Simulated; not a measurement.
Fm, configuration [Rn] 5f11.5 6d0.5 7s2 (fractional occupations, a model configuration). All-electron calculation, scalar-relativistic Kohn-Sham, BLYP, spin-polarised, spherical densities, point nucleus; open shells are filled with parallel spins first (spin-orbit coupling, left out, can overturn this in heavy ions). Program: a radial shooting solver on a logarithmic mesh with Libxc functionals.

Unscreened Slater integrals over Kohn-Sham orbitals (cm^-1). They are taken over the spin-up orbitals.

integral,value
"F0(6d,6d)",57745
"F2(6d,6d)",27469
"F4(6d,6d)",17360
"F0(6d,7s)",55109
"G2(6d,7s)",23832
"F0(6d,5f)",78284
"F2(6d,5f)",19238
"F4(6d,5f)",9273.2
"G1(6d,5f)",9946.4
"G3(6d,5f)",7200.6
"G5(6d,5f)",5348.8
"F0(6d,6p)",75266
"F2(6d,6p)",29134
"G1(6d,6p)",28794
"G3(6d,6p)",17670
"F0(7s,7s)",53840
"F0(7s,5f)",69054
"G3(7s,5f)",3302.4
"F0(7s,6p)",66997
"G1(7s,6p)",6570.1
"F0(5f,5f)",183990
"F2(5f,5f)",90359
"F4(5f,5f)",58787
"F6(5f,5f)",43105
"F0(5f,6p)",141920
"F2(5f,6p)",60837
"G2(5f,6p)",38910
"G4(5f,6p)",28661
"F0(6p,6p)",124350
"F2(6p,6p)",67585

Derived for the open shells (J is the average intra-shell exchange parameter used in DFT+U). 5f: F4/F2 = 0.651, F6/F2 = 0.477, J = (286 F2 + 195 F4 + 250 F6)/6435 = 7472 cm^-1. 6d: Racah B = F2/49 - 5 F4/441 = 363.8 cm^-1, C = 35 F4/441 = 1378 cm^-1, C/B = 3.79, F4/F2 = 0.632, J = (F2 + F4)/14 = 3202 cm^-1.

Timing: the calculation behind this needed 0.58 s of wall time on one thread (processor not recorded).
